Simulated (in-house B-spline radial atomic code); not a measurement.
Solving the quasi-particle equation for 7p up of Mc

Configuration [Rn] 5f14 6d10 7s2 7p3, highest spin, start PBE0; correlation leaves out the 11 deepest shells. Computed with a B-spline radial code for spherical atoms: all electrons, scalar-relativistic (spin-free one-electron X2C), finite nucleus, each spin shell either full or empty, empty states to l = 9 with an (l + 1/2)⁻⁴ tail; G0W0 by contour deformation at full frequency.

Spin-orbit coupling, left out, splits p levels strongly here.

Spin-orbit coupling splits this shell strongly; the level is its average.

At the mean-field level ε = -5.801 eV the matrix elements are Σx = -14.288 eV, v_xc = -12.087 eV and Σc(ε) = -0.576 eV, and the slope of the correlation self-energy is dΣc/dω = -0.0893. The quasi-particle energy solves E = ε + Σx − v_xc + Σc(E).

Question: What does the linearised equation give?

Answer: Z = 1/(1 − dΣc/dω) = 1/1.0893 = 0.9180. The first-order shift is Σx − v_xc + Σc(ε) = -14.288 − (-12.087) + (-0.576) = -2.777 eV, so E ≈ ε + Z × shift = -5.801 + 0.9180 × (-2.777) = -8.350 eV.

Question: How does that compare with the full solution and with static screening?

Answer: Solving the equation at full frequency dependence gives E = -8.312 eV, where Σc = -0.309 eV and the weight is 0.885; the linearised value is off by 38 meV. Leaving Z out would give -8.578 eV. Static COHSEX puts -1.793 eV in place of Σc and gives -9.795 eV, 1.48 eV deeper.

Run time: the run behind this took 12 s on one thread of Arm Neoverse N1. The host was shared with other jobs.
